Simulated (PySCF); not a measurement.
A survey of ²⁹Si NMR shifts

[PySCF 2.14.0 with density-fitted response routines: structure optimised with GFN2-xTB; shieldings: GIAO PBE0/pcSseg-1; one conformer; isolated molecule; non-relativistic; one averaged value for each set of equivalent atoms]

Shieldings were converted by a linear fit to measured shifts: ²⁹Si (scatter 8.9 ppm rms, 25.8 ppm with the 6 outliers that the fit left out vs TMS, solution or neat liquid). A few per cent of atoms miss by over 2 rms, more outside the fitted compound classes.

(1) Give the ²⁹Si shifts of `O=C([SiH]1SCCS1)C(F)(F)F`, `CCSC[SiH2]C[SiH3]`, `CC[SiH2]O[SiH2][SiH2]N`, `CC[Si@H](C#N)[SiH2]C(Cl)Cl`.

(2) Order these by ²⁹Si shift, lowest first.
A. CCCCN[Si@@](C)(N)O
B. C/C=N\[SiH2]C
C. O=C([SiH]1SCCS1)C(F)(F)F
D. C=C(C)[SiH2]N

Results:

(1) 
| compound | environment | δ (ppm) |
| --- | --- | --- |
| O=C([SiH]1SCCS1)C(F)(F)F | silicon bonded to C, 2 S, H, in a 5-membered ring | -6.5 |
| [CH3:1][CH2:2][S:3][CH2:4][SiH2:5][CH2:6][SiH3:7] | Si5: silicon bonded to 2 C, 2 H | -36.8 |
| [CH3:1][CH2:2][S:3][CH2:4][SiH2:5][CH2:6][SiH3:7] | Si7: silicon bonded to C, 3 H | -68.7 |
| [CH3:1][CH2:2][SiH2:3][O:4][SiH2:5][SiH2:6][NH2:7] | Si3: silicon bonded to C, O, 2 H | -23.3 |
| [CH3:1][CH2:2][SiH2:3][O:4][SiH2:5][SiH2:6][NH2:7] | Si5: silicon bonded to O, Si, 2 H | -32.2 |
| [CH3:1][CH2:2][SiH2:3][O:4][SiH2:5][SiH2:6][NH2:7] | Si6: silicon bonded to N, Si, 2 H | -58.1 |
| [CH3:1][CH2:2][Si@H:3]([C:4]#[N:5])[SiH2:6][CH:7]([Cl:8])[Cl:9] | Si6: silicon bonded to C, Si, 2 H | -45.6 |
| [CH3:1][CH2:2][Si@H:3]([C:4]#[N:5])[SiH2:6][CH:7]([Cl:8])[Cl:9] | Si3: silicon bonded to 2 C, Si, H | -56.5 |

(2) B (-49.8 ppm, silicon bonded to C, N, 2 H), D (-36.0 ppm, silicon bonded to C, N, 2 H), A (-25.5 ppm, silicon bonded to C, 2 N, O), C (-6.5 ppm, silicon bonded to C, 2 S, H, in a 5-membered ring).

Run times: 8 timed runs behind this (PBE0/pcSseg-1 NMR shielding; inputs of 14 to 25 atoms) took 11 s to 2.5 min of wall time each (median 49 s), on one thread of various AMD EPYC, Arm Neoverse and Intel Xeon processors (where recorded). Some hosts were shared with other jobs.
